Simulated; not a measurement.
`O[SiH2]B(F)Cl` + `BrB1CC1` → `O[SiH2]B(F)Br` + `ClB1CC1`  (redistribution)

Isolated molecules relaxed with PBE0-D4/def2-TZVP; ΔE leaves out vibrations. CBS: MP2 limit from def2 TZ/QZ plus the TZ coupled-cluster correction, frozen cores. Functionals use def2-TZVPP. For Br outer-core shells are correlated without core-valence functions, which leaves a few kJ/mol of doubt a bond. Scalar relativity is left out up to krypton. One conformer a species, not always the lowest.

```csv
level,ΔE (kJ/mol)
LDA (SPW92),0.5
PBE-D4,0.7
r2SCAN-D4,1.6
CAM-B3LYP-D4,2.4
B2PLYP,3.0
HF/def2-SVP,4.5
HF/def2-TZVPP,4.5
CCSD/def2-TZVPP,4.4
```

Task: What does CCSD(T)/CBS give? (Best estimate.)

Result: Computed: +3.1 kJ/mol. The listed levels differ from it by -2.6, -2.4, -1.5, -0.7, -0.1, 1.4, 1.4, 1.3 kJ/mol.

Largest T1 diagnostic among the species: 0.013.

Leaving LDA and LC-ωPBE aside and taking each functional with its dispersion term where it has one, the values, not all of them listed here, spread over 2.8 kJ/mol, from BLYP-D4 to PBE-QIDH.

CCSD(T)/CBS has its own doubt, a few kJ/mol and more with outer-core shells, so smaller differences from it don't rank the levels.

Wall times of runs on species here (8 atoms): BLYP-D4/def2-TZVPP single point (4 runs), 1.9 to 3 s each; PBE0-D4/def2-TZVP vibrational analysis (4 runs), 1.8 to 2.8 min each. They ran on 2 to 4 threads of Arm Neoverse V1 (where recorded). Some hosts were shared, and the program was a development build.
